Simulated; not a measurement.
All-electron atom: Ta V in [Xe] 4f14 5d1. All-electron calculation, Dirac Kohn-Sham, BLYP, spin-unpolarised, spherical densities, point nucleus; open shells are shared between the two j in proportion to 2j + 1. Program: a radial shooting solver on a logarithmic mesh with Libxc functionals.

Normalised radial functions P(r) = r R(r) (large component), r in bohr:

```
   r/bohr * 5s1/2 (the largest magnitude, 1.13, reaches the edge; | marks zero)
 0.000686                             |*
0.0009297                             |*
  0.00125                             | *
 0.001694                             | *
 0.002278                             |  *
 0.003087                             |  *
 0.004183                             |   *
 0.005624                             |   *
 0.007623                             |   *
  0.01025                             |   *
  0.01389                             |  *
  0.01867                             | *
  0.02531                            *|
   0.0343                        *    |
  0.04611                      *      |
   0.0625                       *     |
  0.08403                            *|
   0.1139                             |     *
   0.1543                             |         *
   0.2075                             |   *
   0.2812                    *        |
   0.3781              *              |
   0.5124                         *   |
   0.6945                             |               *
   0.9337                             |                          *
    1.265                             |                      *
    1.701                             |           *
    2.306                             |  *
      3.1                             |*
    4.201                             *
    5.694                             *
    7.655                             *
```

5s1/2: eigenvalue -114.54 eV, 4 radial nodes at r = 0.0223, 0.0888, 0.231, 0.543 bohr, <r> = 1.09 bohr, 90 % of the charge inside 1.57 bohr.

Time and hardware: the calculation behind this took 0.21 s of wall time on one thread (processor not recorded).
